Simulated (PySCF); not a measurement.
CH₂Cl, charge +1, singlet, at a GFN2-xTB geometry (a state made from the parent by changing its charge).

Here is a job for PySCF.
```python
from pyscf import gto, scf, dft

mol = gto.M(
    atom='''
C    -1.02179729    0.00441857   -0.05802083
Cl    0.54796997   -0.00236959    0.03111544
H    -1.58802518    0.94412265   -0.09525762
H    -1.59668052   -0.93035099   -0.08557986
''',
    basis='pcseg-1',
    charge=1,
    verbose=4,
)

mf = dft.RKS(mol)
mf.xc = 'camb3lyp'
mf.kernel()
```

### Question
What does this run give for the HOMO energy, number of basis functions, Mulliken (on the basis functions themselves) charges in atom order, nuclear repulsion energy, total energy?

### Answer

```yaml
HOMO energy: -18.27 eV
number_of_basis_functions: 42
Mulliken (on the basis functions themselves) charges in atom order: C1 0.09, Cl2 0.39, H3 0.26, H4 0.26
nuclear_repulsion_energy: 48.0860 Eh
total_energy: -499.0772 Eh
```
